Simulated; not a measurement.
Lr, configuration [Rn] 5f14 6d1.25 7s0.75 7p1 (fractional occupations, a model configuration).

All-electron calculation, Dirac Kohn-Sham, PBE, spin-unpolarised, spherical densities, finite nucleus; open shells are shared between the two j in proportion to 2j + 1; Fermi nuclear charge, rms radius 5.95 fm (estimated from 0.836 A^(1/3) + 0.57 fm). Program: a radial shooting solver on a logarithmic mesh with Libxc functionals.

Energy parts (eV):
total: -1026584.91
kinetic: 1351041.82
electron-nucleus: -2737662.84
Hartree: 376209.57
exchange-correlation: -16173.46

Orbitals (lengths in bohr, moments of r in powers of bohr):
orbital      occ.  eigenvalue (eV)      <r^2>       <r^4>   <1/r>
1s1/2           2        -153252.7  0.0001871   1.047e-07   152.6
2s1/2           2        -29939.60   0.002700  0.00001332   39.72
2p1/2           2        -29042.10   0.001800   7.271e-06   39.87
2p3/2           4        -22212.02   0.002952  0.00001720   26.01
3s1/2           2        -7819.134    0.01760   0.0004737   14.21
3p1/2           2        -7394.684    0.01557   0.0003909   14.16
3p3/2           4        -5775.289    0.02157   0.0007288   10.47
3d3/2           4        -5108.802    0.01594   0.0004474   10.38
3d5/2           6        -4805.282    0.01750   0.0005293   9.735
4s1/2           2        -2117.647    0.07984    0.009119   6.091
4p1/2           2        -1916.967    0.07835    0.008986   5.992
4p3/2           4        -1471.576     0.1035     0.01552   4.732
4d3/2           4        -1156.029     0.1000     0.01527   4.562
4d5/2           6        -1078.421     0.1075     0.01757   4.334
4f5/2           6        -662.6644    0.09570     0.01575   4.103
4f7/2           8        -640.7295    0.09911     0.01682   4.018
5s1/2           2        -495.9245     0.3216      0.1443   2.780
5p1/2           2        -411.1648     0.3401      0.1640   2.670
5p3/2           4        -292.9006     0.4499      0.2879   2.182
5d3/2           4        -169.0742     0.5358      0.4298   1.964
5d5/2           6        -151.7619     0.5802      0.5056   1.871
6s1/2           2         -71.5839      1.550       3.473   1.154
6p1/2           2         -45.7435      1.915       5.519   1.028
6p3/2           4         -27.4043      2.866       12.70  0.8118
5f5/2           6         -14.4744      1.165       2.917   1.366
5f7/2           8         -11.8241      1.262       3.564   1.321
7s1/2        0.75          -6.1926      13.21       276.5  0.3690
6d3/2         0.5          -2.9359      10.10       223.7  0.4631
7p1/2    0.333333          -2.6007      24.08       979.9  0.2729
6d5/2        0.75          -2.2259      12.79       367.5  0.4148
7p3/2    0.666667          -1.6370      37.40        2349  0.2169

The highest occupied level is 7p3/2 at -1.637 eV. Summed over all electrons, <r^2> = 105.2 bohr^2, which gives a Langevin (diamagnetic) susceptibility term of -83.3 x 10^-6 cm^3/mol. The density falls to 0.001 e/bohr^3 at r = 5.24 bohr. The electron density at the nucleus is 1.574e+07 e/bohr^3.

Cost: the run behind this took 0.19 s on one thread (processor not recorded).
